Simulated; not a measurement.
## A relaxation, step by step

C5H15OSn, doublet, PBE0-D4/def2-TZVP. Settings:

```yaml
hamiltonian: {xc: pbe0, dispersion: d4}
relax: {f_tol: 0.005, max_steps: 200}
```

Start, a step off a saddle point along its unstable mode:

H1  (0.090, -1.374, 0.921)
C2  (-0.359, -1.486, 0.264)
Sn3  (-0.703, 0.492, -0.569)
C4  (-1.868, 0.492, -2.369)
C5  (-1.698, 1.594, 0.982)
C6  (1.245, 1.323, -0.942)
O7  (1.148, -1.135, 2.243)
C8  (2.326, -1.657, 1.761)
H9  (-1.320, -2.005, 0.434)
H10  (0.165, -2.121, -0.501)
H11  (-2.844, 0.043, -2.181)
H12  (-2.016, 1.511, -2.730)
H13  (-1.362, -0.084, -3.144)
H14  (-2.697, 1.187, 1.145)
H15  (-1.131, 1.500, 1.909)
H16  (-1.788, 2.652, 0.732)
H17  (1.767, 0.730, -1.695)
H18  (1.178, 2.352, -1.297)
H19  (1.830, 1.311, -0.021)
H20  (3.024, -1.433, 2.586)
H21  (2.704, -1.153, 0.859)
H22  (2.310, -2.742, 1.612)
(Å)

```json
{"step": "1", "energy less the last (meV)": "2920.7", "largest force component (eV/Å)": "21.122"}
{"step": "3", "energy less the last (meV)": "96.9", "largest force component (eV/Å)": "0.581"}
{"step": "5", "energy less the last (meV)": "41.7", "largest force component (eV/Å)": "0.365"}
{"step": "7", "energy less the last (meV)": "23.8", "largest force component (eV/Å)": "0.270"}
{"step": "9", "energy less the last (meV)": "10.3", "largest force component (eV/Å)": "0.220"}
{"step": "11 (rejected trial)", "energy less the last (meV)": "7.1", "largest force component (eV/Å)": "0.153"}
{"step": "13", "energy less the last (meV)": "3.9", "largest force component (eV/Å)": "0.032"}
{"step": "15", "energy less the last (meV)": "3.0", "largest force component (eV/Å)": "0.052"}
{"step": "17", "energy less the last (meV)": "2.1", "largest force component (eV/Å)": "0.090"}
{"step": "19", "energy less the last (meV)": "1.2", "largest force component (eV/Å)": "0.111"}
{"step": "21", "energy less the last (meV)": "0.5", "largest force component (eV/Å)": "0.056"}
{"step": "23", "energy less the last (meV)": "0.2", "largest force component (eV/Å)": "0.036"}
{"step": "25", "energy less the last (meV)": "0.0", "largest force component (eV/Å)": "0.007"}
{"step": "27", "energy less the last (meV)": "0.0", "largest force component (eV/Å)": "0.004"}
{"step": "29", "energy less the last (meV)": "0.0", "largest force component (eV/Å)": "0.003"}
```

Step 23, positions (Å) and forces (eV/Å):

| atom | x | y | z | Fx | Fy | Fz |
| --- | --- | --- | --- | --- | --- | --- |
| H1 | -0.504 | -1.902 | 0.987 | -0.001 | -0.003 | 0.002 |
| C2 | -0.673 | -1.744 | -0.078 | -0.014 | 0.006 | 0.004 |
| Sn3 | -0.688 | 0.359 | -0.532 | 0.023 | 0.015 | -0.026 |
| C4 | -1.857 | 0.656 | -2.314 | -0.011 | -0.010 | 0.007 |
| C5 | -1.557 | 1.461 | 1.088 | -0.003 | -0.013 | 0.005 |
| C6 | 1.303 | 1.069 | -0.915 | 0.003 | 0.001 | 0.009 |
| O7 | 1.328 | -0.502 | 2.238 | 0.002 | -0.009 | -0.005 |
| C8 | 2.380 | -1.266 | 1.854 | 0.014 | -0.005 | -0.011 |
| H9 | -1.634 | -2.185 | -0.346 | -0.002 | -0.006 | 0.001 |
| H10 | 0.110 | -2.256 | -0.641 | 0.001 | 0.009 | -0.002 |
| H11 | -2.881 | 0.313 | -2.155 | -0.005 | 0.001 | -0.008 |
| H12 | -1.884 | 1.714 | -2.582 | 0.003 | 0.000 | 0.006 |
| H13 | -1.429 | 0.098 | -3.148 | 0.001 | -0.001 | 0.001 |
| H14 | -2.579 | 1.126 | 1.272 | -0.001 | 0.002 | 0.002 |
| H15 | -0.965 | 1.301 | 1.990 | -0.001 | 0.001 | 0.002 |
| H16 | -1.576 | 2.528 | 0.861 | 0.003 | -0.004 | -0.007 |
| H17 | 1.833 | 0.392 | -1.588 | -0.004 | 0.001 | 0.003 |
| H18 | 1.266 | 2.056 | -1.379 | 0.001 | -0.001 | 0.001 |
| H19 | 1.852 | 1.144 | 0.025 | 0.006 | 0.002 | -0.004 |
| H20 | 3.242 | -0.890 | 2.442 | -0.009 | -0.010 | -0.014 |
| H21 | 2.647 | -1.146 | 0.793 | -0.008 | -0.004 | 0.036 |
| H22 | 2.266 | -2.327 | 2.125 | 0.001 | 0.027 | -0.006 |

Last step (29):

```json
{"atom": "H1", "x (Å)": "-0.5109", "y (Å)": "-1.9069", "z (Å)": "0.9776"}
{"atom": "C2", "x (Å)": "-0.6765", "y (Å)": "-1.7443", "z (Å)": "-0.0880"}
{"atom": "Sn3", "x (Å)": "-0.6844", "y (Å)": "0.3598", "z (Å)": "-0.5361"}
{"atom": "C4", "x (Å)": "-1.8599", "y (Å)": "0.6610", "z (Å)": "-2.3124"}
{"atom": "C5", "x (Å)": "-1.5522", "y (Å)": "1.4529", "z (Å)": "1.0904"}
{"atom": "C6", "x (Å)": "1.3085", "y (Å)": "1.0667", "z (Å)": "-0.9161"}
{"atom": "O7", "x (Å)": "1.3226", "y (Å)": "-0.5003", "z (Å)": "2.2454"}
{"atom": "C8", "x (Å)": "2.3771", "y (Å)": "-1.2623", "z (Å)": "1.8629"}
{"atom": "H9", "x (Å)": "-1.6378", "y (Å)": "-2.1835", "z (Å)": "-0.3599"}
{"atom": "H10", "x (Å)": "0.1071", "y (Å)": "-2.2555", "z (Å)": "-0.6501"}
{"atom": "H11", "x (Å)": "-2.8833", "y (Å)": "0.3169", "z (Å)": "-2.1531"}
{"atom": "H12", "x (Å)": "-1.8874", "y (Å)": "1.7196", "z (Å)": "-2.5762"}
{"atom": "H13", "x (Å)": "-1.4342", "y (Å)": "0.1060", "z (Å)": "-3.1502"}
{"atom": "H14", "x (Å)": "-2.5747", "y (Å)": "1.1182", "z (Å)": "1.2725"}
{"atom": "H15", "x (Å)": "-0.9601", "y (Å)": "1.2892", "z (Å)": "1.9913"}
{"atom": "H16", "x (Å)": "-1.5703", "y (Å)": "2.5206", "z (Å)": "0.8664"}
{"atom": "H17", "x (Å)": "1.8372", "y (Å)": "0.3886", "z (Å)": "-1.5885"}
{"atom": "H18", "x (Å)": "1.2735", "y (Å)": "2.0533", "z (Å)": "-1.3810"}
{"atom": "H19", "x (Å)": "1.8575", "y (Å)": "1.1416", "z (Å)": "0.0229"}
{"atom": "H20", "x (Å)": "3.2476", "y (Å)": "-0.8530", "z (Å)": "2.4134"}
{"atom": "H21", "x (Å)": "2.6145", "y (Å)": "-1.1764", "z (Å)": "0.7933"}
{"atom": "H22", "x (Å)": "2.2860", "y (Å)": "-2.3124", "z (Å)": "2.1755"}
```

Hardware: 11 CPU threads of an AMD EPYC 7R13 and one NVIDIA H100, shared host. Wall time 79 s; peak host memory 1.1 GiB.
